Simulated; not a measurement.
Isolated molecules relaxed with PBE0-D4/def2-TZVP; ΔE leaves out vibrations. CCSD(T)/CBS adds triple-zeta CCSD(T) − MP2 to the extrapolated MP2 energy (def2 sets, frozen cores). This one scheme is used for every species. DFT in def2-TZVPP. Each species was taken in one conformer, which may not be the lowest.

Reaction (substitution at a C–O bond): `COCC=N` + `N[Si]S` → `CS[Si]N` + `N=CCO`

CCSD(T)/CBS gives -11.3 kcal/mol.

Another level gave -12.4 kcal/mol. Which?
A. ωB97M-V/def2-TZVPP
B. HF/def2-TZVPP
C. CCSD/def2-TZVPP
D. PBE/def2-TZVPP

D. PBE -12.4, ωB97M-V -10.8, HF/def2-TZVPP -7.6, CCSD/def2-TZVPP -9.4 kcal/mol.

Largest T1 diagnostic among the species: 0.014.

In def2-TZVPP, CCSD(T) changes the Hartree–Fock value by −2.4 kcal/mol (the triples alone add −0.5 kcal/mol) and MP2 changes it by −4.3 kcal/mol.

CCSD(T)/CBS has its own doubt, a few kJ/mol and more with outer-core shells, so smaller differences from it don't rank the levels.

Wall-clock times of runs on species here (6 to 12 atoms): PBE0-D4/def2-TZVPP single point (4 runs), 0.9 to 2.5 s each; PBE0-D4/def2-TZVP vibrational analysis (3 runs), 22 s to 1.7 min each. They ran on 2 to 4 threads of Arm Neoverse V1 or Arm Neoverse V2. The hosts were shared, and the program was a development build.
